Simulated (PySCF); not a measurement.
The vertical singlet excitations below were computed for one of the candidates. Theory: TDDFT CAM-B3LYP/def2-SVPD, vertical, gas phase, core orbitals frozen in the response (PySCF 2.14.0, density-fitted response routines). Geometries: GFN2-xTB, one conformer each.

```
state  ν̃ (cm⁻¹)       f  main configurations (H = HOMO, L = LUMO)
   S1      47530  0.0070                                 H→L (90%)
   S2      55330   0.021                  H-1→L (55%), H→L+1 (26%)
   S3      57030   0.060                  H→L+1 (48%), H-1→L (30%)
   S4      60400   0.014     H→L+2 (34%), H→L+3 (33%), H→L+5 (11%)
   S5      61360   0.030     H→L+3 (43%), H→L+2 (22%), H→L+5 (10%)
   S6      62530   0.102    H-2→L (39%), H-1→L+1 (22%), H→L+5 (9%)
   S7      62580   0.014                H-1→L+1 (40%), H-2→L (33%)
   S8      63390  0.0061     H→L+4 (30%), H-2→L (14%), H→L+7 (12%)
```

Triplets computed (Tamm–Dancoff): 5.52, 6.16, 6.39 eV.

Orbital energies (eV): HOMO-3 -10.31, HOMO-2 -10.00, HOMO-1 -9.43, HOMO -8.59, LUMO 0.68, LUMO+1 1.42, LUMO+2 1.62.

**Question.** Which candidate is it? All have the formula C2H11NSi2.
A. `CC[SiH2]N[SiH3]`
B. `CN(C)[SiH2][SiH3]`
C. `C[SiH](C)[SiH2]N`
D. `C[Si@@H](N)C[SiH3]`
E. `CN[SiH2][SiH2]C`

**Answer.** C. Its S1 lies at 5.89 eV; the nearest of the others has S1 at 6.16 eV. S1 is HOMO→LUMO (90%). Löwdin shares by element: HOMO nitrogen 46%, silicon 27%, hydrogen 12% or more (atoms not listed hold the other 15%); LUMO silicon 37%, nitrogen 10%, carbon 9% or more (atoms not listed hold the other 44%). At the same level the other candidates give, for their lowest levels:
- `C[Si@@H](N)C[SiH3]`: 6.56 eV (f 0.019); 7.47 eV (f 0.017); 7.68 eV (f 0.035); 7.98 eV (f 0.020); 8.13 eV (f 0.002); T1 6.20 eV; HOMO -8.73, LUMO 1.10 eV
- `CN[SiH2][SiH2]C`: 5.61 eV (f 0.003); 6.61 eV (f 0.015); 6.76 eV (f 0.004); 6.93 eV (f 0.007); 7.12 eV (f 0.030); T1 5.32 eV; HOMO -8.09, LUMO 0.87 eV
- `CC[SiH2]N[SiH3]`: 6.16 eV (f 0.003); 6.93 eV (f 0.004); 7.50 eV (f 0.009); 7.66 eV (f 0.044); 7.68 eV (f 0.002); T1 5.84 eV; HOMO -8.61, LUMO 0.94 eV
- `CN(C)[SiH2][SiH3]`: 5.17 eV (f 0.018); 5.87 eV (f 0.005); 6.15 eV (f 0.009); 6.49 eV (f 0.138); 6.65 eV (f 0.014); T1 4.82 eV; HOMO -7.56, LUMO 0.86 eV

The values belong to the conformer `[CH3:1][SiH:2]([CH3:3])[SiH2:4][NH2:5]`: C1–Si2–Si4–N5 64°, H–N5–Si4–Si2 -172°, H–N5–Si4–Si2 51°.

Timing: 5 timed runs behind this (TDDFT CAM-B3LYP/def2-SVPD; inputs of 16 atoms) took 35 to 72 s of wall time each (median 64 s), on one thread of various AMD EPYC, Arm Neoverse and Intel Xeon processors. The hosts were shared with other jobs.
